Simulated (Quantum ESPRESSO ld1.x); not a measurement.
ld1.x (Quantum ESPRESSO 7.5) input

```
 &input
    atom='Fm',
    iswitch=1,
    rel=1,
    lsd=1,
    dft='SLA-VWN',
    config='[Hg] 5f6 6p2 7p1',
    prefix='ld1',
    max_out_wfc=37,
    file_charge='ld1.rho',
 /
```

Command: `OMP_NUM_THREADS=1 ld1.x < ld1.in > ld1.out`

Standard output:

```
     Program LD1 v.7.5 starts

     --------------------------- All-electron run ----------------------------

     scalar relativistic calculation

     atomic number is100.00
     dft =SLA-VWN   lsd =1 sic =0 latt =0  beta=0.20 tr2=1.0E-14
     Exchange-correlation= SLA-VWN
                           (   1   2   0   0   0   0   0)
     mesh =2153 r(mesh) = 100.56757 a.u. xmin = -8.00 dx = 0.00800
     1 Ry =  13.60569312 eV, c = 137.03599908

     n l     nl                  e(Ry)          e(Ha)          e(eV)
     1 0     1S 1( 1.00)    -10517.2948     -5258.6474   -143095.0855
     2 0     2S 1( 1.00)     -2044.4234     -1022.2117    -27815.7969
     2 1     2P 1( 3.00)     -1642.3338      -821.1669    -22345.0895
     3 0     3S 1( 1.00)      -540.7315      -270.3658     -7357.0275
     3 1     3P 1( 3.00)      -431.3914      -215.6957     -5869.3796
     4 0     4S 1( 1.00)      -155.1214       -77.5607     -2110.5337
     4 1     4P 1( 3.00)      -119.5610       -59.7805     -1626.7103
     3 2     3D 1( 5.00)      -349.3868      -174.6934     -4753.6500
     5 0     5S 1( 1.00)       -47.0906       -23.5453      -640.7005
     5 1     5P 1( 3.00)       -35.5564       -17.7782      -483.7695
     4 2     4D 1( 5.00)       -88.3418       -44.1709     -1201.9510
     6 0     6S 1( 1.00)       -17.5832        -8.7916      -239.2310
     5 2     5D 1( 5.00)       -24.6547       -12.3273      -335.4441
     4 3     4F 1( 7.00)       -56.7831       -28.3915      -772.5728
     5 3     5F 1( 6.00)       -14.2872        -7.1436      -194.3870
     6 1     6P 1( 2.00)       -14.0369        -7.0184      -190.9812
     7 1     7P 1( 1.00)        -7.6391        -3.8196      -103.9355
     1 0     1S 2( 1.00)    -10517.2801     -5258.6400   -143094.8851
     2 0     2S 2( 1.00)     -2044.4090     -1022.2045    -27815.6019
     2 1     2P 2( 3.00)     -1642.3167      -821.1583    -22344.8565
     3 0     3S 2( 1.00)      -540.6360      -270.3180     -7355.7271
     3 1     3P 2( 3.00)      -431.2906      -215.6453     -5868.0082
     4 0     4S 2( 1.00)      -155.0448       -77.5224     -2109.4915
     4 1     4P 2( 3.00)      -119.4875       -59.7438     -1625.7108
     3 2     3D 2( 5.00)      -349.3029      -174.6514     -4752.5079
     5 0     5S 2( 1.00)       -46.7985       -23.3993      -636.7265
     5 1     5P 2( 3.00)       -35.2068       -17.6034      -479.0132
     4 2     4D 2( 5.00)       -88.2611       -44.1305     -1200.8529
     6 0     6S 2( 1.00)       -17.1267        -8.5634      -233.0208
     5 2     5D 2( 5.00)       -24.2587       -12.1293      -330.0564
     4 3     4F 2( 7.00)       -56.6777       -28.3389      -771.1396
     5 3     5F 2( 0.00)       -13.8482        -6.9241      -188.4142
     6 1     6P 2( 0.00)       -13.6127        -6.8063      -185.2097
     7 1     7P 2( 0.00)        -7.4008        -3.7004      -100.6928

     final scf error:  4.9E-15 reached in  26 iterations

     Etot =  -69360.554156 Ry,  -34680.277078 Ha, -943698.414694 eV
     Total magnetization:    9.00 Bohr mag.

     Ekin =   85235.244738 Ry,   42617.622369 Ha, 1159684.583169 eV
     Encl = -177697.796535 Ry,  -88848.898268 Ha,-2417701.688293 eV
     Eh   =   24154.748019 Ry,   12077.374010 Ha,  328642.089014 eV
     Exc  =   -1052.750378 Ry,    -526.375189 Ha,  -14323.398583 eV

     normalization and overlap integrals

     s(1S/1S) =  1.000000  <r> =   0.0120  <r2> =    0.0002  r(max) =   0.0069
     s(1S/2S) = -0.067245
     s(1S/3S) = -0.029144
     s(1S/4S) = -0.014988
     s(1S/5S) = -0.007855
     s(1S/6S) = -0.004023
     s(2S/2S) =  1.000000  <r> =   0.0502  <r2> =    0.0030  r(max) =   0.0422
     s(2S/3S) = -0.019561
     s(2S/4S) = -0.009551
     s(2S/5S) = -0.004941
     s(2S/6S) = -0.002522
     s(2P/2P) =  1.000000  <r> =   0.0481  <r2> =    0.0028  r(max) =   0.0371
     s(2P/3P) = -0.014278
     s(2P/4P) = -0.006672
     s(2P/5P) = -0.003336
     s(2P/6P) = -0.001675
     s(2P/7P) = -0.001029
     s(3S/3S) =  1.000000  <r> =   0.1300  <r2> =    0.0194  r(max) =   0.1204
     s(3S/4S) = -0.007163
     s(3S/5S) = -0.003549
     s(3S/6S) = -0.001793
     s(3P/3P) =  1.000000  <r> =   0.1364  <r2> =    0.0216  r(max) =   0.1253
     s(3P/4P) = -0.005751
     s(3P/5P) = -0.002753
     s(3P/6P) = -0.001369
     s(3P/7P) = -0.000838
     s(4S/4S) =  1.000000  <r> =   0.2790  <r2> =    0.0879  r(max) =   0.2658
     s(4S/5S) = -0.002651
     s(4S/6S) = -0.001298
     s(4P/4P) =  1.000000  <r> =   0.3048  <r2> =    0.1055  r(max) =   0.2902
     s(4P/5P) = -0.002111
     s(4P/6P) = -0.001019
     s(4P/7P) = -0.000619
     s(3D/3D) =  1.000000  <r> =   0.1247  <r2> =    0.0182  r(max) =   0.1026
     s(3D/4D) = -0.004223
     s(3D/5D) = -0.001839
     s(5S/5S) =  1.000000  <r> =   0.5633  <r2> =    0.3545  r(max) =   0.5416
     s(5S/6S) = -0.000902
     s(5P/5P) =  1.000000  <r> =   0.6370  <r2> =    0.4547  r(max) =   0.6058
     s(5P/6P) = -0.000699
     s(5P/7P) = -0.000414
     s(4D/4D) =  1.000000  <r> =   0.3148  <r2> =    0.1139  r(max) =   0.2925
     s(4D/5D) = -0.001588
     s(6S/6S) =  1.000000  <r> =   1.1188  <r2> =    1.3865  r(max) =   1.0777
     s(5D/5D) =  1.000000  <r> =   0.7234  <r2> =    0.5911  r(max) =   0.6722
     s(4F/4F) =  1.000000  <r> =   0.3043  <r2> =    0.1075  r(max) =   0.2493
     s(4F/5F) = -0.000980
     s(5F/5F) =  1.000000  <r> =   0.8869  <r2> =    0.9032  r(max) =   0.7763
     s(6P/6P) =  1.000000  <r> =   1.2897  <r2> =    1.8441  r(max) =   1.2446
     s(6P/7P) = -0.000262
     s(7P/7P) =  1.000000  <r> =   2.2594  <r2> =    5.6458  r(max) =   2.2861
     s(1S/1S) =  1.000000  <r> =   0.0120  <r2> =    0.0002  r(max) =   0.0069
     s(1S/2S) = -0.067245
     s(1S/3S) = -0.029146
     s(1S/4S) = -0.014985
     s(1S/5S) = -0.007881
     s(1S/6S) = -0.004012
     s(2S/2S) =  1.000000  <r> =   0.0502  <r2> =    0.0030  r(max) =   0.0422
     s(2S/3S) = -0.019563
     s(2S/4S) = -0.009549
     s(2S/5S) = -0.004958
     s(2S/6S) = -0.002515
     s(2P/2P) =  1.000000  <r> =   0.0481  <r2> =    0.0028  r(max) =   0.0371
     s(2P/3P) = -0.014279
     s(2P/4P) = -0.006672
     s(2P/5P) = -0.003349
     s(2P/6P) = -0.001659
     s(2P/7P) = -0.001013
     s(3S/3S) =  1.000000  <r> =   0.1300  <r2> =    0.0194  r(max) =   0.1204
     s(3S/4S) = -0.007163
     s(3S/5S) = -0.003561
     s(3S/6S) = -0.001788
     s(3P/3P) =  1.000000  <r> =   0.1364  <r2> =    0.0216  r(max) =   0.1253
     s(3P/4P) = -0.005751
     s(3P/5P) = -0.002763
     s(3P/6P) = -0.001356
     s(3P/7P) = -0.000825
     s(4S/4S) =  1.000000  <r> =   0.2791  <r2> =    0.0879  r(max) =   0.2658
     s(4S/5S) = -0.002659
     s(4S/6S) = -0.001293
     s(4P/4P) =  1.000000  <r> =   0.3048  <r2> =    0.1054  r(max) =   0.2902
     s(4P/5P) = -0.002119
     s(4P/6P) = -0.001009
     s(4P/7P) = -0.000609
     s(3D/3D) =  1.000000  <r> =   0.1247  <r2> =    0.0181  r(max) =   0.1026
     s(3D/4D) = -0.004224
     s(3D/5D) = -0.001848
     s(5S/5S) =  1.000000  <r> =   0.5621  <r2> =    0.3530  r(max) =   0.5416
     s(5S/6S) = -0.000903
     s(5P/5P) =  1.000000  <r> =   0.6352  <r2> =    0.4523  r(max) =   0.6058
     s(5P/6P) = -0.000696
     s(5P/7P) = -0.000410
     s(4D/4D) =  1.000000  <r> =   0.3147  <r2> =    0.1138  r(max) =   0.2925
     s(4D/5D) = -0.001596
     s(6S/6S) =  1.000000  <r> =   1.1213  <r2> =    1.3933  r(max) =   1.0777
     s(5D/5D) =  1.000000  <r> =   0.7209  <r2> =    0.5873  r(max) =   0.6722
     s(4F/4F) =  1.000000  <r> =   0.3041  <r2> =    0.1073  r(max) =   0.2493
     s(4F/5F) = -0.000985
     s(5F/5F) =  1.000000  <r> =   0.8847  <r2> =    0.9003  r(max) =   0.7763
     s(6P/6P) =  1.000000  <r> =   1.2975  <r2> =    1.8665  r(max) =   1.2446
     s(6P/7P) = -0.000256
     s(7P/7P) =  1.000000  <r> =   2.2904  <r2> =    5.8047  r(max) =   2.3044

     ------------------------ End of All-electron run ------------------------
```

Run on one thread of a shared host, so times are rough (Intel(R) Xeon(R) Processor @ 2.60GHz): 0.98 s of CPU time, 1 s wall, 26 iterations on 2153 mesh points.
